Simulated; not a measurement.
Basis-set extrapolation for CH6ClNSi2 (`C=N[SiH]([SiH3])Cl`) (PBE0-D4/def2-TZVP geometry, frozen core). Multiplicity 1, RHF reference.

```tsv
	def2-TZVPP	def2-QZVPP
HF	-1133.297399	-1133.332528
MP2 correlation	-0.791171	-0.854086
CCSD(T) correlation	-0.889859	not run
```

Energies in hartree. Use E(X) = E(∞) + A·exp(−7.88·√X) for Hartree–Fock and E(X) = E(∞) + B·X^(−2.97) for correlation, with X = 3 and 4, and add CCSD(T) minus MP2 of the smaller set to the MP2 limit.

Q: What is the CCSD(T) energy at the basis-set limit?

A: HF limit: -1133.332528 + (-0.035129) × 0.13774 = -1133.33737. MP2 limit: -0.854086 + (-0.062915) × 0.74074 = -0.90069. Higher-order term: -0.889859 − (-0.791171) = -0.09869. Total: -1134.33675 hartree, 93.8 kcal/mol below CCSD(T)/def2-TZVPP.

Wall-clock times of runs on this molecule (11 atoms): PBE0-D4/def2-TZVPP single point, 3.9 s; CCSD(T)/def2-TZVPP single point, 2.7 min. They ran on 4 threads of Arm Neoverse V1. The hosts were shared, and the program was a development build.
